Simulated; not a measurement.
`F[SiH2]NC[SiH3]` + `OC(F)F` → `FC(F)O[SiH3]` + `CN[SiH2]F`  (ligand exchange at the Si–C bond)

Program: an electronic-structure code. Geometries: PBE0-D4/def2-TZVP. ΔE: electronic, gas phase. CCSD(T)/CBS is the MP2 limit (def2-TZVPP, def2-QZVPP) plus CCSD(T) − MP2 in def2-TZVPP, frozen cores. DFT in def2-TZVPP. Each species was taken in one conformer, which may not be the lowest.

CCSD(T)/CBS gives -99.9 kJ/mol.

**Question.** Another level gave -102.0 kJ/mol. Which?
A. PBE0/def2-TZVPP
B. MP2/def2-TZVPP
C. HF/def2-TZVPP
D. SCS-MP2/def2-TZVPP

**Answer.** B. MP2/def2-TZVPP -102.0, SCS-MP2/def2-TZVPP -106.6, PBE0 -91.8, HF/def2-TZVPP -122.9 kJ/mol.

Largest T1 diagnostic among the species: 0.012.

From PBE to PBE0 (25 % exact exchange), in def2-TZVPP and without D4, ΔE moves by −3.9 kJ/mol. The D4 term adds +6.3 kJ/mol with B3LYP and +3.5 kJ/mol with PBE0; it sums over pairs of atoms, weighted by their polarisabilities, and B3LYP, whose exchange is more repulsive, gets the larger term.

B3LYP here is the variant with VWN-RPA as its local correlation; programs differ in this.

CCSD(T)/CBS has its own doubt, a few kJ/mol and more with outer-core shells, so smaller differences from it don't rank the levels.

Wall-clock times of runs on species here (6 to 13 atoms): PBE0-D4/def2-TZVPP single point (4 runs), 1.4 to 4.9 s each; PBE0-D4/def2-TZVP vibrational analysis (3 runs), 39 s to 3.5 min each. They ran on 2 to 4 threads of various AMD EPYC and Intel Xeon processors (where recorded). Some hosts were shared, and the program was a development build.
